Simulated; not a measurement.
A set of 12 reactions (substitution), with CCSD(T)/CBS values in kJ/mol:

```csv
reaction,ΔE
`N[SiH2][CH2][GeH3]` + `[SiH3]S` → `N[SiH2]CS[SiH3]` + GeH₄,47.1
`C[SiH](C)[GeH3]` + `[OH][SnH]([Cl])[Cl]` → `C[O][SnH]([Cl])[Cl]` + `C[SiH2][GeH3]`,97.0
`C[O][GeH]([Cl])[S]C` + `[NH2][Ge][OH]` → `C[O][Ge][NH2]` + `C[O][GeH]([SH])[Cl]`,41.2
`BCCl` + `O[SiH2][AlH2]` → `BCO[SiH2][AlH2]` + HCl,33.9
`C=C[CH2][SnH2][F]` + `N=C[SeH]` → `C=C[Se]C=N` + `[CH3][SnH2][F]`,-0.4
`C#C[SiH2]CC` + `CC(O)O` → `C#COC(C)O` + `CC[SiH3]`,137.4
`OCC[SiH2]O` + H₂Se → `OC[SeH]` + `C[SiH2]O`,11.2
`[CH3][GaH][CH2]Br` + HCl → `ClCBr` + `[CH3][GaH2]`,84.5
`C[SiH](C)[GeH3]` + `[CH3][AlH][SH]` → `[CH3][AlH][S]C` + `C[SiH2][GeH3]`,64.3
`[SiH3]C[SiH2][TeH]` + HCl → `ClC[SiH2][TeH]` + SiH₄,77.9
`CBCF` + `BO` → `BOCF` + `BC`,59.4
`CC(C)N` + `COB(O)Br` → `COB(Br)OC` + `CCN`,65.9
```

Gas-phase electronic energies from the program, PBE0-D4/def2-TZVP geometries. CCSD(T)/CBS is the MP2 limit (def2-TZVPP, def2-QZVPP) plus CCSD(T) − MP2 in def2-TZVPP, frozen cores. This one scheme is used for every species. DFT in def2-TZVPP. B3LYP here is the variant with VWN-RPA as its local correlation; programs differ in this. def2 core potentials past Kr. For Br, Ga, Ge, Se, Sn, Te outer-core shells are correlated without core-valence functions, which leaves a few kJ/mol of doubt a bond. Scalar relativity is left out up to krypton. Each species was taken in one conformer, which may not be the lowest. Close contacts that the SMILES don't draw, and that count in the energies: Br···Ga 2.83 Å in `[CH3][GaH][CH2]Br`.

Q: Give the mean, mean absolute and largest difference (level minus CCSD(T)/CBS, kJ/mol) for: r2SCAN-D4, PBE0-D4, ωB97X-V, ωB97M-V, r2SCAN, B3LYP, HF/def2-TZVPP, MP2/def2-TZVPP, CCSD/def2-TZVPP, CCSD(T)/def2-TZVPP, HF/def2-QZVPP, MP2/def2-QZVPP, HF/CBS(def2), CCSD/CBS(def2). (Best estimate.)

A: Computed: 
| level | mean | mean absolute | largest |
| --- | --- | --- | --- |
| r2SCAN-D4 | -3.9 | 4.3 | -15.6 |
| PBE0-D4 | -3.7 | 4.1 | -18.3 |
| ωB97X-V | -5.3 | 5.8 | -16.4 |
| ωB97M-V | -2.3 | 3.1 | -11.0 |
| r2SCAN | -4.1 | 4.5 | -15.8 |
| B3LYP | -8.2 | 8.4 | -18.7 |
| HF/def2-TZVPP | -8.0 | 9.6 | -18.9 |
| MP2/def2-TZVPP | 1.2 | 2.4 | 4.9 |
| CCSD/def2-TZVPP | -1.5 | 2.9 | -5.5 |
| CCSD(T)/def2-TZVPP | -1.7 | 2.3 | -4.7 |
| HF/def2-QZVPP | -8.4 | 9.9 | -20.2 |
| MP2/def2-QZVPP | 2.0 | 3.1 | 6.1 |
| HF/CBS(def2) | -8.4 | 9.9 | -20.4 |
| CCSD/CBS(def2) | 0.2 | 1.0 | 2.2 |

The largest T1 diagnostic in the set is 0.014, for `C[O][Ge][NH2]` (customary mark 0.02).

CCSD(T)/CBS is a level of theory with its own doubt, and the functionals carry their triple-zeta basis error, so these figures describe this set and don't rank the functionals.

Wall-clock times of runs on species here (2 to 14 atoms): PBE0-D4/def2-TZVPP single point (44 runs), 0.2 to 8.5 s each on 2 to 4 threads, plus one NVIDIA H100 GPU for 4 of the runs; B97M-V/def2-TZVPP single point (32 runs), 0.7 to 22 s each on 2 to 4 threads, plus one NVIDIA H100 GPU for one of the runs; MP2/def2-QZVPP single point (35 runs), 3.6 to 64 s each on 2 to 4 threads, plus one NVIDIA H100 GPU for 5 of the runs; PBE0-D4/def2-TZVP vibrational analysis (31 runs), 1.5 s to 6.3 min each on 2 to 4 threads, plus one NVIDIA H100 GPU for one of the runs. They ran on various AMD EPYC, Arm Neoverse and Intel Xeon processors (where recorded). Some hosts and some GPUs were shared with other jobs. The program was a development build.
